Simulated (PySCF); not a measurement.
**Computed properties of C4H8BN, SMILES CB1C=N[C@H]1C**

C₄H₈BN, SMILES B1([C@H](C)N=C1)C. Geometry optimised at PBE0-D3(BJ)/def2-SVP. The structure was generated by enumeration; whether it is a known compound was not checked. The values are those of a single conformer. All values are computed for the isolated molecule unless a solvent is named; none is compared with measurement here.

**Structure.** All 36 harmonic modes at PBE0-D3(BJ)/def2-SVP (PySCF) are real, so it is a minimum. With heavy atoms numbered as in [CH3:1][B:2]1[CH:3]=[N:4][C@H:5]1[CH3:6], the shortest bond between them is C3–N4 at 1.302 Å and the longest B2–C5 at 1.592 Å.

**Vibrations.** The strongest infrared lines (harmonic, unscaled, degenerate partners summed) lie at 1381 cm⁻¹ (41 km/mol, H 57 %, C 25 %, B 18 %), 1399 cm⁻¹ (36 km/mol, H 53 %, C 38 %, B 9 %), 1336 cm⁻¹ (34 km/mol, H 66 %, C 26 %). The softest mode is at 50 cm⁻¹ and the zero-point energy is 72.7 kcal/mol.

**Electronic structure.** M06-2X/def2-TZVP (PySCF) places the frontier levels at -8.12 and -0.12 eV, a gap of 8.00 eV, and gives a dipole moment of 1.40 D and a mean polarisability of 65.0 bohr³. PBE/def2-TZVP (PySCF) at the same geometry gives -5.57 and -2.24 eV, so its gap is 4.67 eV narrower. An orbital gap is neither the optical nor the fundamental gap.

**Excitations.** TDA-ωB97X/def2-SVPD (PySCF) has S1 at 4.07 eV (305 nm, f = 0.011, weak); the most intense of the 10 singlets computed lies at 8.29 eV (f = 0.10). T1 (TDA) is at 3.15 eV, 0.92 eV under S1. TDA-PBE/def2-SVPD (PySCF) puts S1 at 3.75 eV. No vertical singlet excitation falls in the visible range (under 3.1 eV).

**NMR.** GIAO shifts at HF/pcSseg-1 (PySCF) (non-relativistic, atoms alike by connectivity averaged): ¹³C from 0.7 to 230.2 ppm against TMS; ¹H from 0.8 to 10.7 ppm against TMS; ¹¹B at 23.8 ppm against BF3.
